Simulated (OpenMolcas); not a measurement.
Ti3+ with 6 ligands (cyanide (C-bound)) in octahedral coordination (Oh). A charge of +0.5 e stands 2.6 Å behind each ligand. Ligand basis ANO-RCC-VDZP.

```json
{
  "Program": "OpenMolcas",
  "Method": "SS-CASPT2, IPEA 0.25 Eh, imaginary shift 0.1 Eh (closed shells correlated: 3s 3p and the ligand valence shells)",
  "Basis": "ANO-RCC-VDZP [5s4p2d1f]",
  "Scalar Hamiltonian": "DKH2, point nucleus",
  "Active space": "1 electron in 5 orbitals (3d)",
  "State averaging": "2S+1 = 2 even, 5 roots",
  "Spin-orbit coupling": "state interaction with AMFI integrals over the reference wave functions"
}
```

All ligands move together. At R = 1.99 Å |10Dq| is 41649 cm-1, and at R = 2.14 Å it is 28268 cm-1.

Task: A third run gives 35644 cm-1. What distance was it run at?

Result: With a power law R^-n the two known points give n = -ln(28268 / 41649) / ln(2.14 / 1.99) = 5.33. Then R = 1.99 × (41649 / 35644)^(1/5.33) = 2.049 Å. The run was at 2.05 Å, so the estimate is off by -0.001 Å.

Roots that are degenerate in the reference are averaged as groups; the widest CASPT2 spread within a group is 210 cm-1 (the 3-fold group of multiplicity 2 near 0 cm-1 above the lowest state of its run, R = 2.14). Shifts and gaps below about the spread of the groups concerned are not significant. Over all roots computed the reference weight is 0.56 in R = 1.99, 0.56 in R = 2.05, 0.56 to 0.57 in R = 2.14; a low but even weight reflects the number of correlated electrons. An orbital triplet at a regular site is open to Jahn-Teller coupling, which can distort the site and quench the lowest spin-orbit gaps and is left out. Ligand-to-metal charge-transfer states are missing. With one d shell and no ligand orbital active, 10Dq can be off by a tenth or more. No π* orbital is active, which lowers the field, and the bond length is a model value, so 10Dq can be off either way by tens of per cent, and charge-transfer states below the high d-d states are missing. The least metal-like active orbital is 80 % on the metal (Löwdin) and no ligand orbital is active, so the numbers are rough (holds for R = 1.99). The least metal-like active orbital is 82 % on the metal (Löwdin) and no ligand orbital is active, so the numbers are rough (holds for R = 2.05). The least metal-like active orbital is 84 % on the metal (Löwdin) and no ligand orbital is active, so the numbers are rough (holds for R = 2.14). No measured value stands beside these numbers; the geometry is a model, was not optimised and need not be the one that this ion takes.

Cost: 3 timed runs behind this (inputs of 13 atoms) took 38 to 53 s of wall time each, on one thread of Arm Neoverse V1 or Arm Neoverse V2. Launch command: `OMP_NUM_THREADS=1 MOLCAS_MEM=2457 MOLCAS_PROJECT=a pymolcas a.inp > a.log`. The hosts were shared with other jobs, which can slow a run.
